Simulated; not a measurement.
The multiplicity was assumed; other spin states weren't computed. def2 core potentials replace the inner electrons of Ta. The geometry has D6h symmetry (within 0.05 Å) and had no frequency check at the DFT level, so a distortion to lower symmetry isn't ruled out.

Species: Ta@Si12 (charge 0, multiplicity 2).

The numbers are results of r2SCAN-D4/def2-SVP, not measurements. No frequencies were computed at this level.

Input:
```yaml
crystal:
  periodic: [false, false, false]
  atoms:
    - { symbol: Ta, position_ang: [0.0196, -0.0242, 0.0036] }
    - { symbol: Si, position_ang: [2.3935, -0.0032, 1.1973] }
    - { symbol: Si, position_ang: [1.179, 2.0775, 1.1908] }
    - { symbol: Si, position_ang: [-1.1676, 2.0821, 1.1959] }
    - { symbol: Si, position_ang: [-2.4036, -0.0053, 1.1889] }
    - { symbol: Si, position_ang: [-1.2047, -2.0723, 1.197] }
    - { symbol: Si, position_ang: [1.2088, -2.0791, 1.1997] }
    - { symbol: Si, position_ang: [2.4147, 0.0068, -1.2056] }
    - { symbol: Si, position_ang: [1.1974, 2.0852, -1.1812] }
    - { symbol: Si, position_ang: [-1.2035, 2.0774, -1.1905] }
    - { symbol: Si, position_ang: [-2.4096, -0.0016, -1.1917] }
    - { symbol: Si, position_ang: [-1.195, -2.0762, -1.1939] }
    - { symbol: Si, position_ang: [1.1709, -2.0669, -1.2102] }
basis:
  gaussian: { orbitals: def2-svp }
hamiltonian:
  xc: r2scan
  dispersion: d4
relax:
  max_steps: 150
magnetization:
  spin_polarized: true
  initial_magnetization: 1
```

Output:

```
Functional definition: r2SCAN
2656 factors; their error is unknown
mean field evaluation 1: about -96027.5042 eV, gradient 6.2e1 eV
mean field evaluation 2: about -95842.5617 eV, gradient 1.5e2 eV
mean field evaluation 4: about -95983.5070 eV, gradient 9.5e1 eV
mean field evaluation 8: about -96047.6573 eV, gradient 3.1e0 eV
mean field evaluation 16: about -96047.3450 eV, gradient 4.8e-2 eV
mean field evaluation 32: about -96047.3450 eV, gradient 3.2e-4 eV
mean field evaluation 64: about -96044.4751 eV, gradient 6.0e0 eV
mean field evaluation 96: about -96046.5299 eV, gradient 1.7e-1 eV
mean field -96047.34504157 eV, -3529.6748270490 hartree, gradient 3.1e-6 eV, S^2 0.754412; 10 other end points of the search recorded, 0 dependent functions left out
reference -96047.34505712 eV, -3529.6748276205 hartree; 91, 90 occupied and 157, 158 virtual orbitals, 2656 factors
relax step   1: F+E_penalty+E_count = -96047.69172311 eV  Δ(F+E_penalty+E_count) = +0.000e0 eV  max|allowed force component| = 5.511e-1 eV/Å  Δτ_max = 0.0000 Å  (310 SCF iters, accepted)
these checks for a lower state are left out or cut short: starts, cluster_reference, orbital_swaps, neighbouring_geometries, increment
2656 factors; their error is unknown
mean field -96047.39787863 eV, -3529.6767687751 hartree, gradient 9.6e-6 eV, S^2 0.754492; 0 other end points of the search recorded, 0 dependent functions left out
reference -96047.39789417 eV, -3529.6767693463 hartree; 91, 90 occupied and 157, 158 virtual orbitals, 2656 factors
relax step   2: F+E_penalty+E_count = -96047.74366465 eV  Δ(F+E_penalty+E_count) = -5.194e-2 eV  max|allowed force component| = 2.334e-1 eV/Å  Δτ_max = 0.0451 Å  (79 SCF iters, accepted)
these checks for a lower state are left out or cut short: starts, cluster_reference, orbital_swaps, neighbouring_geometries, increment
2656 factors; their error is unknown
mean field evaluation 128: about -96047.4054 eV, gradient 1.6e-5 eV
mean field -96047.40540471 eV, -3529.6770453534 hartree, gradient 8.2e-6 eV, S^2 0.754480; 0 other end points of the search recorded, 0 dependent functions left out
reference -96047.40542025 eV, -3529.6770459245 hartree; 91, 90 occupied and 157, 158 virtual orbitals, 2656 factors
relax step   3: F+E_penalty+E_count = -96047.75116265 eV  Δ(F+E_penalty+E_count) = -7.498e-3 eV  max|allowed force component| = 2.575e-2 eV/Å  Δτ_max = 0.0164 Å  (76 SCF iters, accepted)
these checks for a lower state are left out or cut short: starts, cluster_reference, orbital_swaps, neighbouring_geometries, increment
2656 factors; their error is unknown
mean field -96047.40580517 eV, -3529.6770600701 hartree, gradient 9.2e-6 eV, S^2 0.754472; 0 other end points of the search recorded, 0 dependent functions left out
reference -96047.40582071 eV, -3529.6770606412 hartree; 91, 90 occupied and 157, 158 virtual orbitals, 2656 factors
relax step   4: F+E_penalty+E_count = -96047.75155691 eV  Δ(F+E_penalty+E_count) = -3.943e-4 eV  max|allowed force component| = 1.631e-3 eV/Å  Δτ_max = 0.0064 Å  (71 SCF iters, accepted)
2656 factors; their error is unknown
mean field evaluation 160: about -96047.7667 eV, gradient 1.7e0 eV
mean field evaluation 192: about -96046.5624 eV, gradient 6.8e0 eV
mean field evaluation 224: about -96047.3908 eV, gradient 8.3e-1 eV
mean field evaluation 256: about -96046.8605 eV, gradient 2.2e-2 eV
mean field -96047.40580517 eV, -3529.6770600701 hartree, gradient 9.2e-6 eV, S^2 0.754472; 9 other end points of the search recorded, 0 dependent functions left out
reference -96047.40582071 eV, -3529.6770606412 hartree; 91, 90 occupied and 157, 158 virtual orbitals, 2656 factors
Total energy: -96047.75157245 eV, -3529.6897667834 hartree
Atom 0 at    -0.000010    -0.000038     0.000042 Å, force    -0.000524     0.000327     0.000076 eV/Å
Atom 1 at     2.417243    -0.002580     1.197867 Å, force    -0.000553     0.000119     0.000899 eV/Å
Atom 2 at     1.209673     2.089772     1.202377 Å, force     0.001241     0.001119    -0.000691 eV/Å
Atom 3 at    -1.205853     2.091079     1.205111 Å, force    -0.000578    -0.000422     0.001141 eV/Å
Atom 4 at    -2.413925    -0.000947     1.203642 Å, force    -0.000790    -0.000348    -0.000498 eV/Å
Atom 5 at    -1.207150    -2.093954     1.199043 Å, force     0.000148     0.001529     0.000218 eV/Å
Atom 6 at     1.208559    -2.094250     1.196235 Å, force     0.000411    -0.000384    -0.001268 eV/Å
Atom 7 at     2.414663     0.001272    -1.203522 Å, force    -0.000009    -0.000712    -0.001008 eV/Å
Atom 8 at     1.207040     2.093220    -1.199043 Å, force     0.000219     0.001189     0.000981 eV/Å
Atom 9 at    -1.208790     2.094276    -1.196333 Å, force     0.000187    -0.000625    -0.000232 eV/Å
Atom 10 at    -2.417156     0.002472    -1.197651 Å, force    -0.000620     0.000106     0.000176 eV/Å
Atom 11 at    -1.210130    -2.089974    -1.202465 Å, force     0.000114    -0.000267    -0.000351 eV/Å
Atom 12 at     1.205738    -2.090148    -1.205202 Å, force     0.000754    -0.001631     0.000559 eV/Å
Dipole moment:    -0.000057     0.000035    -0.000040 e Å
```

Cost: very roughly 30 core-minutes.
